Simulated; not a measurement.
AlH5O (SMILES O.[AlH3]) moved off its minimum; all values from the program, cores frozen in correlated methods.
(charge 0, multiplicity 1)
```xyz
7

Al    -0.71010     0.36993    -0.17862
H     -1.11403     0.70737     1.31577
H     -0.22116     1.56554    -1.04183
H     -1.31778    -0.88419    -0.92617
O      1.10653    -0.59156     0.33328
H      1.80234     0.03316    -0.21203
H      1.08678    -1.56098     0.03748
```

Give the forces (eV/Å), the total energy and the dipole at CCSD(T)/cc-pV(T+d)Z.


| atom | Fx | Fy | Fz |
|---|---|---|---|
| Al1 | 0.050 | -0.568 | 0.738 |
| H2 | -0.199 | 0.017 | 0.021 |
| H3 | 0.378 | 0.352 | -0.358 |
| H4 | -0.137 | -0.138 | -0.086 |
| O5 | 1.671 | 1.102 | -2.195 |
| H6 | -2.310 | -3.085 | 1.773 |
| H7 | 0.548 | 2.320 | 0.108 |
Energy -320.1144 hartree, dipole 4.27 D.
